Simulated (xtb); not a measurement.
Species: tetrafluoroborate, BF₄, charge -1, multiplicity 1. It need not be the lowest isomer of its formula. SMILES: F[B-](F)(F)F

Atoms: F1, B2, F3, F4, F5. Bonds: F1-B2, B2-F3, B2-F4, B2-F5.

Optimised bond lengths (Å) and angles (degrees) at several levels: GFN-FF with xtb; GFN1-xTB with xtb; GFN2-xTB with xtb.

```csv
coordinate,GFN-FF,GFN1-xTB,GFN2-xTB
F1-B2,1.395,1.408,1.390
B2-F3,1.395,1.408,1.390
F1-B2-F3,109.5,109.5,109.5
```
